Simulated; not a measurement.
Results at the PBE0-D4/def2-TZVP geometry: HOMO energy (PBE/def2-TZVPP) -5.29 eV; HOMO–LUMO gap (ωB97M-V/def2-TZVPP) 10.09 eV; size of the dipole moment (PBE/def2-TZVPP) 1.63 D.

(1) Which molecule gave them?
A. `C=C1OC=C1C`
B. `C=C[O][AlH2]`
C. `SB1CO1`
D. `N[Si]1(F)OCO1`

Results:

(1) A. The others give `SB1CO1`: -6.86, 12.28, 0.46; `C=C[O][AlH2]`: -5.68, 9.33, 0.92; `N[Si]1(F)OCO1`: -6.87, 12.94, 2.12.

Wall-clock times of runs on species here: PBE0-D4/def2-TZVP vibrational analysis (2 runs), 62 s to 2.1 min each. They ran on 2 threads of Arm Neoverse V1 or Arm Neoverse V2. Shared hosts; development build.
